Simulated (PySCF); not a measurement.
How methods differ on the ionisation energy of No⁷⁴⁺

No⁷⁴⁺ [Ar] 3d10 → No⁷⁵⁺ [Ar] 3d9 [3d3/2^4 3d5/2^5, M_J = 5/2], as a difference of total energies. Computed with PySCF 2.14 in an even-tempered Gaussian basis (15 s from 28 bohr⁻², ratio 2.8; 13 p from 37 bohr⁻², ratio 2.8; 8 d from 37 bohr⁻², ratio 2.8; 3 f from 130 bohr⁻², ratio 3), with the two-component X2C-1e Hamiltonian. Correlated levels: [Ne] frozen; the 70 highest virtual spinors dropped. "Screened" scales the spin-orbit matrix elements by Boettger's factors to mimic the two-electron term; Breit and QED terms are absent.

```
                    method  ionisation energy (eV)
           GHF (spin-free)                  9807.8
          GMP2 (spin-free)                  9809.2
 GHF (screened spin-orbit)                  9681.6
GMP2 (screened spin-orbit)                  9683.1
```

Breit and QED terms and the two-electron picture change are absent.

The spin-free rows lack the spin-orbit shift.

For comparison: 9680 ± 90 eV (theoretical estimate listed by NIST; NIST Atomic Spectra Database, ionization energies).
